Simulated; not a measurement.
Mo4+, 38 electrons, occupied as [Ar] 3d10 4s1 4p6 4d2 4f1 (not the ground configuration). Method: Dirac Kohn-Sham, PBE, spin-unpolarised, spherical densities, finite nucleus; open shells are shared between the two j in proportion to 2j + 1; Fermi nuclear charge, rms radius 4.4091 fm; computed with a radial shooting solver on a logarithmic mesh with Libxc functionals.

Normalised radial functions P(r) = r R(r) (large component), r in bohr:

```
   r/bohr * 4d5/2, o 4f7/2 (the largest magnitude, 0.883, reaches the edge; | marks zero, & curves that meet)
  0.00282                             &
 0.003731                             &
 0.004976                             &
 0.006584                             &
 0.008781                             &
  0.01162                             &
   0.0155                             &
   0.0205                             &
  0.02735                             &
  0.03618                             o*
  0.04826                             o*
  0.06386                             o *
  0.08517                             o   *
   0.1127                             o     *
   0.1503                             o        *
   0.1989                             o           *
   0.2652                             |o            *
   0.3509                             | o         *
   0.4681                             |  o*
   0.6243                     *       |     o
    0.826          *                  |        o
    1.102  *                          |           o
    1.458   *                         |               o
    1.944          *                  |                 o
    2.572                   *         |                 o
    3.431                          *  |              o
     4.54                            *|        o
    6.055                             *  o
    8.012                             *o
```

4d5/2: eigenvalue -51.778 eV, 1 radial node at r = 0.522 bohr, <r> = 1.45 bohr, 90 % of the charge inside 2.20 bohr. 4f7/2: eigenvalue -20.816 eV, 0 radial nodes, <r> = 2.68 bohr, 90 % of the charge inside 4.18 bohr.

Cost: the run behind this took 0.16 s of wall time on one thread (processor not recorded).
